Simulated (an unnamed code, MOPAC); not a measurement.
Species: CBr (charge 0, doublet). SMILES: [C]Br
Coordinates optimised at B3LYP-D3(BJ)/def2-TZVP (unnamed code):
```xyz
2

C      0.0000     0.0000    -1.5630
Br     0.0000     0.0000     0.2679
```
Charge 0, spin multiplicity 2.

Wanted: vertical electron affinity to the triplet, in eV. Set-up: six Cartesian d functions in 6-31G* and its kin unless marked 5d; spin-orbit terms left out; each state is the SCF solution reached for its charge and spin; open shells spin-unrestricted; non-relativistic. Ab initio and DFT rows: single points at B3LYP-D3(BJ) geometries (unnamed code). Semi-empirical rows: differences of heats of formation at the shared geometry for vertical values. Sets without +, aug- or the D of def2-TZVPD hold no diffuse functions, which anions need.

| species | coefficient | E at PBE/6-31G* (unnamed code), Eh | E at wB97X-V/def2-TZVPD (unnamed code), Eh | heat of formation at PM3 (MOPAC), kcal/mol |
|---|---|---|---|---|
| charge -1, triplet | -1 | -2611.37108 | -2611.89590 | 82.53 |
| charge 0, doublet | +1 | -2611.35375 | -2611.85094 | 136.80 |

 1 Eh = 27.2114 eV and 1 eV = 23.0605 kcal/mol.

### Question
Compute it at each level from the table.

### Answer

- PBE/6-31G*: the sum of coefficient times E is 0.01733 Eh, or 0.472 eV. Result: 0.47 eV.
- wB97X-V/def2-TZVPD: the sum of coefficient times E is 0.04496 Eh, or 1.223 eV. Result: 1.22 eV.
- PM3: the sum of coefficient times heat of formation is 54.27 kcal/mol, or 2.35 eV.
